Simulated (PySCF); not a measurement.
Problem. Write Cartesian coordinates for [RuCp(CO)2(C2H2)]+, `[O+]#[C-]->[Ru+2]12345(<-[C-]#[O+])(<-[CH]#[CH]->1)<-[cH]1[cH]->2[cH]->3[cH-]->4[cH]->51` as optimised with PBE0-D3(BJ)/def2-SVP. (Charge +1 and singlet state.)

Solution. 
```xyz
19
C9H7O2Ru angstrom
Ru     0.0794    0.2184   -0.4060
C      0.3300   -1.1873    1.3306
C     -0.9905   -0.6305    1.3809
C     -0.8704    0.7737    1.5350
C      0.5258    1.1058    1.5510
C      1.2586   -0.1218    1.4567
H      0.5752   -2.2445    1.2349
H     -1.9225   -1.1920    1.3229
H     -1.6961    1.4804    1.6239
H      0.9501    2.0990    1.6946
H      2.3447   -0.2190    1.4740
C      1.6445    0.5428   -1.4220
O      2.6044    0.7362   -1.9952
C     -0.7500    1.6585   -1.3151
O     -1.2573    2.5397   -1.8185
C     -0.0900   -1.5175   -1.7879
C     -1.2212   -0.9993   -1.7345
H      0.6938   -2.2014   -2.0893
H     -2.2713   -0.8476   -1.9515
```

Orientation and origin are arbitrary. Atoms count from 1 in this order. Ru1 (ruthenium bonded to 9 C) has angles from 32.5° to 153.5°. C16 (carbon bonded to C, Ru and H) has angles 158.8°, 127.6° and 73.6°. The C–C distances run from 1.245 Å (C16–C17) to 1.435 Å (C4–C5), a spread of 0.190 Å. The 9 C–Ru bonds span 1.894 Å (Ru1–C12) to 2.249 Å (Ru1–C3), a spread of 0.355 Å.

Bonds between heavy atoms (Å): Ru1–C2 2.248, Ru1–C3 2.249, Ru1–C4 2.231, Ru1–C5 2.195, Ru1–C6 2.231, Ru1–C12 1.894, Ru1–C14 1.894, Ru1–C16 2.225, Ru1–C17 2.222, C2–C3 1.434, C2–C6 1.419, C3–C4 1.418, C4–C5 1.435, C5–C6 1.433, C12–O13 1.135, C14–O15 1.135, C16–C17 1.245.

Theory: PBE0-D3(BJ)/def2-SVP geometry optimisation, gas phase, def2 core potentials past Kr in PySCF.

Point group: near Cs, missed by 0.10 Å at most; the miss may be what the optimiser left on a soft mode. PBE0-D3(BJ)/def2-SVP frequencies: not computed here. Torsions: Ru1–C2–C3–Ru1 0°, Ru1–C2–C6–Ru1 0°, Ru1–C3–C4–Ru1 0°, Ru1–C4–C5–Ru1 0°, Ru1–C5–C6–Ru1 0°.

The run took 14 min of wall time on an Arm Neoverse V2 with one thread, no GPU, shared host with 192 logical CPUs at a one-minute load of 50, and the process peaked at 1.2 GiB of memory. This is the geometry optimisation.
